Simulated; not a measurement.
Reactions of ClF₂GeH₃Si, SMILES `F[SiH2][GeH]([F])[Cl]`.

Calculated with an electronic-structure code (gas phase, PBE0-D4/def2-TZVP geometries, no zero-point term in ΔE). CCSD(T)/CBS is the MP2 limit (def2-TZVPP, def2-QZVPP) plus CCSD(T) − MP2 in def2-TZVPP, frozen cores. This one scheme is used for every species. For Ge outer-core shells are correlated without core-valence functions, which leaves a few kJ/mol of doubt a bond. Scalar relativity is left out up to krypton. One conformer a species, not always the lowest.

Problem. Order these by ΔE at CCSD(T)/CBS, lowest first. (Best estimate.)
A. `F[SiH2][GeH]([F])[Cl]` + `BCS` → `BCS[SiH2]F` + `[F][GeH2][Cl]`
B. `F[SiH2][GeH]([F])[Cl]` + `OBS` → `F[SiH2]OBS` + `[F][GeH2][Cl]`
C. `F[SiH2][GeH]([F])[Cl]` + CH₃OH → `C[O][GeH]([F])[Cl]` + `F[SiH3]`
D. `F[SiH2][GeH]([F])[Cl]` + `O[SiH2][SiH3]` → `F[SiH2]O[SiH2][SiH3]` + `[F][GeH2][Cl]`
E. `F[SiH2][GeH]([F])[Cl]` + `C[SiH2]N` → `C[SiH2]N[SiH2]F` + `[F][GeH2][Cl]`
F. `F[SiH2][GeH]([F])[Cl]` + NH₃ → `[NH2][GeH]([F])[Cl]` + `F[SiH3]`

Solution. D (-31.3 kcal/mol), B (-25.8 kcal/mol), E (-20.1 kcal/mol), A (-16.3 kcal/mol), C (-9.7 kcal/mol), F (-5.5 kcal/mol).

Largest T1 diagnostic: 0.013, for `OBS`.

Wall times of runs on species here (4 to 13 atoms): PBE0-D4/def2-TZVPP single point (15 runs), 0.46 to 7 s each; PBE0-D4/def2-TZVP vibrational analysis (11 runs), 7.5 s to 4.4 min each. They ran on 2 to 4 threads of various AMD EPYC, Arm Neoverse and Intel Xeon processors (where recorded). Some hosts were shared, so the times are rough. The program was a development build.
